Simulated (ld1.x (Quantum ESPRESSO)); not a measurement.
zirconium: TM pseudisation with PBE, scalar-relativistic reference atom.

- Element: zirconium
- Generator: ld1.x (Quantum ESPRESSO) 7.5
- Type: norm-conserving Troullier–Martins (Kleinman–Bylander form)
- Functional: PBE
- Relativity: scalar-relativistic
- Frozen core: [Ar] 3d10
- Valence charge: 12
- Reference configuration: 4s2 4p6 4d2 5s1.75 5p0.25
- Partial waves: 4p (bound): rc 2.05 bohr; 4d (bound): rc 1.80 bohr; 4f channel at 0.05 Ry: rc 1.70 bohr; 4s (bound): rc 1.80 bohr
- Local potential: the s channel
- Core correction: Bessel-smoothed model core, default radius (core density twice the valence density)

Occupied shells without a wave of their own: 5p, 5s. They enter only through the test configuration that unscreens the potential, and ld1.x also counts them in the model core charge.

All-electron outer shells of the reference configuration (PBE, scalar-relativistic, ld1.x):

```
shell  level (eV)  outermost node (bohr)  outermost maximum (bohr)
   3p     -317.98                   0.18                      0.40
   3d     -175.03                      –                      0.35
   4s      -54.83                   0.55                      1.08
   4p      -32.78                   0.56                      1.17
   5s       -4.63                   1.47                      3.15
   4d       -3.87                   0.58                      1.59
   5p       -1.63                   1.70                      4.10
```

Task: Does the generator finish with these settings?

Result: Yes, a potential is produced.

Task: Estimate the cutoffs (Ry, on a coarse ladder) from which the occupation-weighted sum of valence levels, in a spherical-Bessel basis at the reference potential, stays within 10 and 1 mRy of its value at 400 Ry.

Result: 40 Ry and 55 Ry.

Task: Does the potential have ghost states?

Result: No extra level below or beside the all-electron valence levels (p, d, f, s tested). The logarithmic derivative shows an extra or strongly shifted pseudo pole above the reference energy (f near 1.23 Ry).

Task: Which valence shell sets the plane-wave cutoff?

Result: 4s: its level needs 50 Ry to come within 1 mRy, against 35 Ry for 4d.

Task: Tests: 4s2 4p6 4d2 5s2 5p0; 4s2 4p6 4d2 5s1 5p0; 4s2 4p6 4d2 5s0 5p0; 4s2 4p6 4d2 5s0 5p1; 4s2 4p6 4d3 5s0 5p0; 4s2 4p6 4d2 5s0 5p2; 4s2 4p5 4d2 5s2 5p0. Which has the largest error in its energy relative to the reference configuration, and how large is it?

Result: 4s2 4p6 4d2 5s0 5p0, with -2422 meV (all-electron minus pseudo) on +19.33 eV.

ld1.x takes every shell without a wave as core, so the model core holds the 5p, 5s electrons as well and exchange and correlation see them twice. This cancels in the reference configuration, but the file is broken for other ones, and its errors say nothing about a proper core correction.

The run behind this took 1.9 s on one thread (processor not recorded).
